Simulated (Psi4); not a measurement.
Psi4 was given this input:
```
memory 2 GB

molecule mol {
-1 2
  B     0.004096    0.013925    0.008706
  Cl    1.754614   -0.248747   -0.430880
  Cl   -0.681716   -0.749581    1.516441
  Cl   -1.074102    0.994232   -1.088122
}

set basis aug-cc-pvdz
set reference uhf
set freeze_core true
set mp2_type conv
set scf_type pk
set puream true
set d_convergence 1e-8

energy('mp2')
print_variables()
```

Problem. What does this run give for the MP2 correlation energy, SCF-reference <S^2>, nuclear repulsion energy, total energy?

Solution. 
The MP2 correlation energy is -0.5281 Eh and the SCF-reference <S^2> comes out as 0.769. The nuclear repulsion energy is 219.2249 Eh. The total energy comes out as -1403.8400 Eh.

A gas-phase anion may not be bound at this level; its values then depend on the basis.

These values belong to the state on which the SCF converged, which isn't shown to be the lowest.
